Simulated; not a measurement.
Reactions of AlGaH₈Si₂ (`[AlH2][SiH2][SiH2][GaH2]`).

Calculated with an electronic-structure code (gas phase, PBE0-D4/def2-TZVP geometries, no zero-point term in ΔE). CBS: MP2 limit from def2 TZ/QZ plus the TZ coupled-cluster correction, frozen cores. This one scheme is used for every species. Functionals use def2-TZVPP. For Br, Ga outer-core shells are correlated without core-valence functions, which leaves a few kJ/mol of doubt a bond. Scalar relativity is left out up to krypton. One conformer a species, not always the lowest.

| reaction | PBE0-D4 (kJ/mol) | CCSD(T)/CBS(def2) (kJ/mol) |
| --- | --- | --- |
| `[AlH2][SiH2][SiH2][GaH2]` + `[NH2][AlH2]` → `[AlH2][NH][AlH2]` + `[SiH3][SiH2][GaH2]` | -68 | -83 |
| `[AlH2][SiH2][SiH2][GaH2]` + H₂O → `[OH][AlH2]` + `[SiH3][SiH2][GaH2]` | -108 | -123 |
| `[AlH2][SiH2][SiH2][GaH2]` + `NCF` → `FC[NH][AlH2]` + `[SiH3][SiH2][GaH2]` | -61 | -77 |
| `[AlH2][SiH2][SiH2][GaH2]` + CH₃NH₂ → `NC[SiH2][AlH2]` + `[SiH3][GaH2]` | 53 | 45 |
| `[AlH2][SiH2][SiH2][GaH2]` + HBr → `[AlH2][Br]` + `[SiH3][SiH2][GaH2]` | -141 | -153 |
| `[AlH2][SiH2][SiH2][GaH2]` + `C#CNC` → `CN[SiH2][GaH2]` + `C#C[SiH2][AlH2]` | -66 | -97 |
| `[AlH2][SiH2][SiH2][GaH2]` + H₂S → `S[SiH2][GaH2]` + `[AlH2][SiH3]` | -22 | -29 |
| `[AlH2][SiH2][SiH2][GaH2]` + `CCCS` → `CCC[S][AlH2]` + `[SiH3][SiH2][GaH2]` | -91 | -101 |
| `[AlH2][SiH2][SiH2][GaH2]` + H–F → `F[SiH2][GaH2]` + `[AlH2][SiH3]` | -72 | -88 |
| `[AlH2][SiH2][SiH2][GaH2]` + `CC[SiH3]` → `[AlH2][SiH2]C[SiH3]` + `C[SiH2][GaH2]` | -27 | -31 |

Largest T1 diagnostic: 0.014, for `[AlH2][SiH2][SiH2][GaH2]`.

Wall-clock times of runs on species here (2 to 14 atoms): PBE0-D4/def2-TZVPP single point (26 runs), 0.15 to 6.5 s each on 2 to 4 threads; PBE0-D4/def2-TZVP vibrational analysis (22 runs), 0.8 s to 4.1 min each on 2 to 4 threads, plus one NVIDIA H100 GPU for one of the runs. They ran on various AMD EPYC, Arm Neoverse and Intel Xeon processors (where recorded). Some hosts and some GPUs were shared, so the times are rough. The program was a development build.
